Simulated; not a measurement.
Reactions of C₆H₈Ge (`[GeH3][c]1ccccc1`).

Program: an electronic-structure code. Geometries: PBE0-D4/def2-TZVP. ΔE: electronic, gas phase. CCSD(T)/CBS adds triple-zeta CCSD(T) − MP2 to the extrapolated MP2 energy (def2 sets, frozen cores). This one scheme is used for every species. Functionals use def2-TZVPP. B3LYP here is the variant with VWN-RPA as its local correlation; programs differ in this. For Ge outer-core shells are correlated without core-valence functions, which leaves a few kJ/mol of doubt a bond. Scalar relativity is left out up to krypton. One conformer a species, not always the lowest.

| reaction | MP2/CBS(def2) (kcal/mol) | r2SCAN-D4 (kcal/mol) | B3LYP-D4 (kcal/mol) | PBE-D4 (kcal/mol) | CCSD(T)/CBS(def2) (kcal/mol) |
| --- | --- | --- | --- | --- | --- |
| `[GeH3][c]1ccccc1` + `Sc1ccccc1` → `c1ccc(Sc2ccccc2)cc1` + GeH₄ | 2.5 | 2.2 | 2.4 | 1.6 | 4.1 |
| `[GeH3][c]1ccccc1` + `NCS` → `SC[NH][GeH3]` + `c1ccccc1` | -5.5 | -7.1 | -7.2 | -6.3 | -6.0 |
| `[GeH3][c]1ccccc1` + `C[SiH2][NH][GeH3]` → `C[SiH2][N]([GeH3])c1ccccc1` + GeH₄ | 7.2 | 4.9 | 4.9 | 3.8 | 7.3 |
| `[GeH3][c]1ccccc1` + H–F → `[F][GeH3]` + `c1ccccc1` | -13.0 | -18.2 | -18.0 | -15.8 | -14.5 |
| `[GeH3][c]1ccccc1` + `CN[SiH2]F` → `C[N]([GeH3])[SiH2]F` + `c1ccccc1` | -4.9 | -5.3 | -5.4 | -4.3 | -5.4 |
| `[GeH3][c]1ccccc1` + `N[SiH](O)O` → `O[SiH](O)[NH][GeH3]` + `c1ccccc1` | -4.8 | -6.2 | -6.4 | -4.8 | -5.7 |
| `[GeH3][c]1ccccc1` + `N=C[SiH3]` → `N=[C]([SiH3])[GeH3]` + `c1ccccc1` | 1.1 | -1.0 | -0.6 | -1.3 | 0.3 |
| `[GeH3][c]1ccccc1` + `[SH][GeH3]` → `[GeH3][S][GeH3]` + `c1ccccc1` | -15.5 | -16.6 | -16.0 | -16.0 | -15.5 |

Largest T1 diagnostic: 0.013, for `N=[C]([SiH3])[GeH3]`.

Wall times of runs on species here (2 to 23 atoms): PBE-D4/def2-TZVPP single point (19 runs), 0.2 to 7 s each on 2 to 6 threads, plus one NVIDIA H100 GPU for 6 of the runs; PBE0-D4/def2-TZVP vibrational analysis (13 runs), 1.2 s to 3.5 min each on 2 to 4 threads, plus one NVIDIA H100 GPU for 3 of the runs. They ran on various AMD EPYC, Arm Neoverse and Intel Xeon processors (where recorded). Some hosts and some GPUs were shared, so the times are rough. The program was a development build.
